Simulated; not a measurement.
Reaction (atomization): `OC[Si]1(Cl)CS1` → 2 C• + Cl• + 5 H• + O• + S• + Si•

Gas-phase electronic energies from the program, PBE0-D4/def2-TZVP geometries. CBS: MP2 limit from def2 TZ/QZ plus the TZ coupled-cluster correction, frozen cores. This one scheme is used for every species, atoms too. DFT in def2-TZVPP. B3LYP here is the variant with VWN-RPA as its local correlation; programs differ in this. No spin–orbit coupling; open shells (•) take unrestricted orbitals. Spin–orbit coupling would lower the free atoms: a little for C, Cl, O, S, Si. One conformer a species, not always the lowest.

CCSD(T)/CBS gives +4069.0 kJ/mol.

Q: Another level gave +4087.4 kJ/mol. Which?
A. ωB97X-V/def2-TZVPP
B. B3LYP/def2-TZVPP
C. B2PLYP/def2-TZVPP
D. PBE0-D4/def2-TZVPP

A: A. ωB97X-V 4087.4, B2PLYP 3999.1, PBE0-D4 4095.2, B3LYP 3986.9 kJ/mol.

Largest T1 diagnostic among the species: 0.012.

From PBE to PBE0 (25 % exact exchange), in def2-TZVPP and without D4, ΔE moves by −78.7 kJ/mol: exact exchange takes away binding that semilocal exchange gives to molecules. The D4 term adds +53.1 kJ/mol with B3LYP and +28.0 kJ/mol with PBE0; it sums over pairs of atoms, weighted by their polarisabilities, and B3LYP, whose exchange is more repulsive, gets the larger term.

For atomizations the MP2-based limit and the directly extrapolated one differ by several kJ/mol either way, and by 10 to 25 for some Ge, Se and Sn compounds, so smaller differences from it don't rank the levels.

Wall times of runs on species here (11 atoms): PBE0-D4/def2-TZVPP single point, 31 s; wB97X-V/def2-TZVPP single point, 57 s; PBE0-D4/def2-TZVP relaxation, 4.9 min; CCSD(T)/def2-TZVPP single point, 9.1 min. They ran on 4 threads of Intel Xeon at 2.5 GHz. The hosts were shared with other jobs. The program was a development build.
